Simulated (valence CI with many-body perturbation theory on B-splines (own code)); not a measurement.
## Forbidden lines of Lr53+

Computed by relativistic CI+MBPT: four valence electrons over a frozen Dirac-Fock core [Kr] 4d10, radial functions for each j: 7 s, 7 p, 7 d, 7 f, 4 g, 2 h, with the one-electron correlation potential Σ1, the two-electron term Σ2, the three-electron term Σ3, Breit, model QED; selected CI, second order for the rest, scaled by the run's own slope (own B-spline code, finite nucleus).

No measured spectrum was set against this ion. As an estimate, large intervals hold to a few tenths of a per cent, small ones and those within an open d or f shell to about a per cent. The list stops below the first excitations out of the core.

Lines 51 to 100 of 120 in falling wavelength, among levels below 2383500 cm⁻¹, chosen from the decays that carry over 1 % of a level's rate. Wavelengths and rates use the calculated energies. S is in atomic units (e²a₀⁴ for E2 and M2, e²a₀⁶ for E3), for M1 in squared Bohr magnetons. Weak lines are less certain than strong ones. Lines between different terms over intervals too small for the method are left out, as are lines whose strength nearly cancels.

Levels are named by their leading jj configuration (3d3/2^4 stands for four electrons in 3d with j = 3/2), which in mixed levels can hold well under half, so a name can repeat and another be missing. Letters in brackets count levels of one name in rising energy.

```
λ vac (nm)                      Upper                    Lower  Type   A (s⁻¹)  S (a.u.)
     53.41    (4f5/2^3 4f7/2) J=5 [a]            (4f5/2^4) J=4    M1  2.32e+05  1.44e+01
     53.31  (4f5/2^2 4f7/2^2) J=7 [a]      (4f5/2^3 4f7/2) J=7    M1  8.66e+04  7.30e+00
     51.99    (4f5/2^3 4f7/2) J=3 [a]            (4f5/2^4) J=2    M1  8.52e+03  3.11e-01
     51.92  (4f5/2^2 4f7/2^2) J=3 [a]  (4f5/2^3 4f7/2) J=2 [b]    M1  1.82e+04  6.62e-01
     51.77  (4f5/2^2 4f7/2^2) J=4 [a]  (4f5/2^3 4f7/2) J=3 [b]    M1  4.86e+03  2.25e-01
     51.50  (4f5/2^2 4f7/2^2) J=8 [a]      (4f5/2^3 4f7/2) J=8    M1  1.38e+05  1.19e+01
     51.15  (4f5/2^2 4f7/2^2) J=7 [a]  (4f5/2^3 4f7/2) J=6 [a]    M1  1.39e+05  1.03e+01
     51.02    (4f5/2^3 4f7/2) J=2 [a]            (4f5/2^4) J=2    M1  1.01e+05  2.48e+00
     50.98  (4f5/2^2 4f7/2^2) J=4 [b]  (4f5/2^3 4f7/2) J=5 [b]    M1  1.72e+04  7.62e-01
     50.15  (4f5/2^2 4f7/2^2) J=8 [a]      (4f5/2^3 4f7/2) J=7    M1  6.43e+04  5.11e+00
     49.58  (4f5/2^2 4f7/2^2) J=2 [a]  (4f5/2^3 4f7/2) J=3 [b]    M1  7.26e+04  1.64e+00
     49.30  (4f5/2^2 4f7/2^2) J=1 [a]  (4f5/2^3 4f7/2) J=2 [b]    M1  1.15e+05  1.54e+00
     49.27    (4f5/2^3 4f7/2) J=3 [b]            (4f5/2^4) J=2    M1  2.25e+05  6.98e+00
     49.07  (4f5/2^2 4f7/2^2) J=4 [a]  (4f5/2^3 4f7/2) J=3 [a]    M1  9.80e+04  3.86e+00
     48.80  (4f5/2^2 4f7/2^2) J=5 [b]  (4f5/2^3 4f7/2) J=5 [b]    M1  8.52e+04  4.04e+00
     48.73  (4f5/2^2 4f7/2^2) J=3 [a]  (4f5/2^3 4f7/2) J=3 [b]    M1  9.41e+03  2.83e-01
     48.51  (4f5/2^2 4f7/2^2) J=2 [b]  (4f5/2^3 4f7/2) J=2 [b]    M1  1.77e+05  3.75e+00
     48.49  (4f5/2^2 4f7/2^2) J=6 [b]  (4f5/2^3 4f7/2) J=5 [b]    M1  5.99e+04  3.29e+00
     48.11    (4f5/2^3 4f7/2) J=5 [c]  (4f5/2^3 4f7/2) J=5 [a]    M1  2.64e+03  1.20e-01
     47.13  (4f5/2^2 4f7/2^2) J=3 [a]  (4f5/2^3 4f7/2) J=2 [a]    M1  1.84e+05  5.01e+00
     47.09  (4f5/2^2 4f7/2^2) J=2 [a]  (4f5/2^3 4f7/2) J=3 [a]    M1  6.55e+04  1.27e+00
     46.57  (4f5/2^2 4f7/2^2) J=4 [c]  (4f5/2^3 4f7/2) J=5 [b]    M1  4.46e+03  1.50e-01
     46.39    (4f5/2^3 4f7/2) J=2 [b]            (4f5/2^4) J=2    M1  3.72e+04  6.88e-01
     46.33  (4f5/2^2 4f7/2^2) J=3 [a]  (4f5/2^3 4f7/2) J=3 [a]    M1  9.94e+04  2.56e+00
     46.12  (4f5/2^2 4f7/2^2) J=6 [a]  (4f5/2^3 4f7/2) J=5 [a]    M1  3.93e+05  1.86e+01
     46.01  (4f5/2^2 4f7/2^2) J=5 [a]  (4f5/2^3 4f7/2) J=6 [a]    M1  1.18e+04  4.69e-01
     45.94    (4f5/2^3 4f7/2) J=4 [a]            (4f5/2^4) J=4    M1  1.85e+05  5.98e+00
     45.72  (4f5/2^2 4f7/2^2) J=2 [b]  (4f5/2^3 4f7/2) J=3 [b]    M1  2.73e+04  4.84e-01
     44.30  (4f5/2^2 4f7/2^2) J=2 [b]  (4f5/2^3 4f7/2) J=2 [a]    M1  8.35e+04  1.35e+00
     44.08  (4f5/2^2 4f7/2^2) J=2 [a]  (4f5/2^3 4f7/2) J=1 [a]    M1  2.14e+05  3.40e+00
     44.01  (4f5/2^2 4f7/2^2) J=2 [c]  (4f5/2^3 4f7/2) J=2 [b]    M1  2.33e+04  3.68e-01
     43.78      (4f5/2^2 4f7/2^2) J=9      (4f5/2^3 4f7/2) J=8    M1  1.51e+05  8.91e+00
     43.67  (4f5/2^2 4f7/2^2) J=4 [b]  (4f5/2^3 4f7/2) J=3 [b]    M1  7.38e+04  2.05e+00
     43.28  (4f5/2^2 4f7/2^2) J=4 [a]  (4f5/2^3 4f7/2) J=4 [a]    M1  2.55e+05  6.91e+00
     42.69  (4f5/2^2 4f7/2^2) J=5 [a]  (4f5/2^3 4f7/2) J=4 [a]    M1  2.06e+05  6.53e+00
     42.14  (4f5/2^2 4f7/2^2) J=3 [b]  (4f5/2^3 4f7/2) J=2 [b]    M1  3.00e+04  5.83e-01
     41.96  (4f5/2^2 4f7/2^2) J=8 [b]      (4f5/2^3 4f7/2) J=7    M1  7.35e+04  3.42e+00
     41.73  (4f5/2^2 4f7/2^2) J=4 [b]  (4f5/2^3 4f7/2) J=3 [a]    M1  5.87e+04  1.42e+00
     41.70  (4f5/2^2 4f7/2^2) J=2 [c]  (4f5/2^3 4f7/2) J=3 [b]    M1  6.68e+04  8.98e-01
     41.56  (4f5/2^2 4f7/2^2) J=1 [a]  (4f5/2^3 4f7/2) J=1 [a]    M1  1.19e+05  9.54e-01
     41.14  (4f5/2^2 4f7/2^2) J=3 [a]  (4f5/2^3 4f7/2) J=4 [a]    M1  1.34e+04  2.43e-01
     40.83    (4f5/2^3 4f7/2) J=3 [a]            (4f5/2^4) J=4    M1  6.74e+04  1.19e+00
     40.52  (4f5/2^2 4f7/2^2) J=2 [c]  (4f5/2^3 4f7/2) J=2 [a]    M1  1.02e+05  1.26e+00
     40.39  (4f5/2^2 4f7/2^2) J=4 [c]  (4f5/2^3 4f7/2) J=3 [b]    M1  2.56e+05  5.62e+00
     40.02  (4f5/2^2 4f7/2^2) J=3 [b]  (4f5/2^3 4f7/2) J=3 [b]    M1  2.61e+04  4.35e-01
     39.93  (4f5/2^2 4f7/2^2) J=2 [c]  (4f5/2^3 4f7/2) J=3 [a]    M1  9.71e+04  1.15e+00
     39.66  (4f5/2^2 4f7/2^2) J=6 [b]      (4f5/2^3 4f7/2) J=7    M1  3.24e+03  9.73e-02
     39.14    (4f5/2^3 4f7/2) J=3 [b]            (4f5/2^4) J=4    M1  1.27e+04  1.97e-01
     38.93  (4f5/2^2 4f7/2^2) J=3 [b]  (4f5/2^3 4f7/2) J=2 [a]    M1  3.26e+04  4.99e-01
     38.73  (4f5/2^2 4f7/2^2) J=4 [c]  (4f5/2^3 4f7/2) J=3 [a]    M1  1.40e+04  2.71e-01
```

Timing: the run behind this took 2.4 min of wall time on one thread of Intel Xeon at 2.3 GHz. The host was shared, so the time is rough.
